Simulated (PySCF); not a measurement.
Ground-state electric properties of a mixed set of molecules.

All values: CAM-B3LYP/def2-SVPD (PySCF) at GFN2-xTB geometries, gas phase, one conformer each. Core orbitals are frozen in the response; Δα² is half the sum of the squared differences of the principal polarisabilities. Dipoles and anisotropies that the point group forbids are given as zero.

Question: Rank by dipole moment, lowest first.
A. MeSiCl3 (`C[Si](Cl)(Cl)Cl`)
B. `[CH3:1][C:2](=[O:3])[c:4]1[n:5][o:6][c:7]([CH3:8])[n:9]1` with C1–C2–C4–N5 180°
C. `[CH2:1]1[CH2:2][CH:3]1[CH:4]1[CH2:5][CH2:6]1` with C2–C3–C4–C5 110° (bicyclopropyl)
D. `[F:1][CH:2]([F:3])[c:4]1[cH:5][cH:6][s:7][cH:8]1` with F1–C2–C4–C5 125°
E. `[CH:1]1=[CH:2][CH2:3][CH2:4][CH2:5][CH2:6]1` with C1–C2–C3–C4 16°, C2–C3–C4–C5 -47°, C3–C4–C5–C6 64°, C4–C5–C6–C1 -47° (cyclohexene)
F. `[F:1][CH2:2][c:3]1[cH:4][cH:5][c:6]([F:7])[s:8]1` with F1–C2–C3–C4 0°

Answer: C (0.00 D), E (0.31 D), F (0.61 D), A (1.81 D), D (2.45 D), B (5.19 D).

Question: Rank by HOMO–LUMO gap, lowest first.
A. `C1(CC1)C1CC1`
B. `CO[SiH2]P[SiH2]C`
C. `C1=CCCCC1`
D. `C1C[C@H]2C[C@@H]1C2`
E. `FCC1=CC=C(F)S1`
F. `FC(F)c1ccsc1`

Answer: E (8.40 eV), F (8.68 eV), B (9.12 eV), C (9.63 eV), A (10.28 eV), D (11.41 eV).

All values together:

```csv
SMILES,formula,μ (D),HOMO (eV),LUMO (eV),α (Å³),Δα (Å³),electrons,α per electron (Å³)
C1CC1C1CC1,C6H10,0.00,-8.61,1.67,9.91,2.53,46,0.215
C1C[C@H]2C[C@@H]1C2,C6H10,0.06,-9.95,1.46,9.49,0.46,46,0.206
CO[SiH2]P[SiH2]C,C2H11OPSi2,0.59,-8.33,0.79,16.22,5.30,74,0.219
O[SiH2]OC1=C[C@@H]1F,C3H5FO2Si,2.43,-9.02,0.72,9.62,3.34,62,0.155
C1=CCCCC1,C6H10,0.31,-8.25,1.38,10.02,2.93,46,0.218
FC(F)c1ccsc1,C5H4F2S,2.45,-8.63,0.05,11.06,5.20,68,0.163
C[Si](Cl)(Cl)Cl,CH3Cl3Si,1.81,-10.65,0.62,11.19,0.44,74,0.151
FCc1ccc(F)s1,C5H4F2S,0.61,-8.12,0.28,11.03,5.38,68,0.162
CC[C@]12C[C@H]1C2,C6H10,0.73,-8.17,1.46,10.00,1.60,46,0.217
CC(=O)c1noc(C)n1,C5H6N2O2,5.19,-9.30,-0.91,11.23,6.33,66,0.170
```

Conformers: `[CH2:1]1[CH2:2][CH:3]1[CH:4]1[CH2:5][CH2:6]1` with C2–C3–C4–C5 110°; `[CH3:1][O:2][SiH2:3][PH:4][SiH2:5][CH3:6]` with C1–O2–Si3–P4 -42°, O2–Si3–P4–Si5 -168°, Si3–P4–Si5–C6 63°; `[OH:1][SiH2:2][O:3][C:4]1=[CH:5][C@@H:6]1[F:7]` with H–O1–Si2–O3 -13°, O1–Si2–O3–C4 176°, Si2–O3–C4–C5 163°; `[CH:1]1=[CH:2][CH2:3][CH2:4][CH2:5][CH2:6]1` with C1–C2–C3–C4 16°, C2–C3–C4–C5 -47°, C3–C4–C5–C6 64°, C4–C5–C6–C1 -47°; `[F:1][CH:2]([F:3])[c:4]1[cH:5][cH:6][s:7][cH:8]1` with F1–C2–C4–C5 125°; `[F:1][CH2:2][c:3]1[cH:4][cH:5][c:6]([F:7])[s:8]1` with F1–C2–C3–C4 0°; `[CH3:1][CH2:2][C@:3]12[CH2:4][C@H:5]1[CH2:6]2` with C1–C2–C3–C4 -91°; `[CH3:1][C:2](=[O:3])[c:4]1[n:5][o:6][c:7]([CH3:8])[n:9]1` with C1–C2–C4–N5 180°.

Question: How closely does the mean polarisability follow the number of electrons in this set?

Answer: The correlation coefficient is 0.64; α per electron runs from 0.151 to 0.219 Å³.

Cost: 10 timed runs behind this (TDDFT CAM-B3LYP/def2-SVPD; inputs of 8 to 17 atoms) took 26 to 86 s of wall time each (median 44 s), on one thread of Arm Neoverse N1 (where recorded). Some hosts were shared with other jobs, which can slow a run.
